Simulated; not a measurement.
C₂H₂N (SMILES [CH2]C#N), doublet, geometry from GFN2-xTB.

Here is a job for the program.
Input:
```yaml
crystal:
  periodic: [false, false, false]
  atoms:
    - {symbol: C, position_ang: [0.00333613, -0.16861170, -1.16204150]}
    - {symbol: C, position_ang: [-0.00051194, 0.02587429, 0.17832093]}
    - {symbol: N, position_ang: [-0.00381510, 0.19281948, 1.32887713]}
    - {symbol: H, position_ang: [0.93232340, -0.24906440, -1.69689616]}
    - {symbol: H, position_ang: [-0.92256280, -0.24424744, -1.70292033]}
basis:
  gaussian:
    orbitals: 6-31G__.json
hamiltonian:
  xc: b3lyp
magnetization: {spin_polarized: true, initial_magnetization: 1}
```
The basis file holds 6-31G** in the JSON format of the Basis Set Exchange.

Predict the number of basis functions from B3LYP/6-31G** run with an electronic-structure code.

55

Predict the total energy from B3LYP/6-31G**.

-132.0965 Eh

What is the computed <S^2> (B3LYP/6-31G**)?

0.767
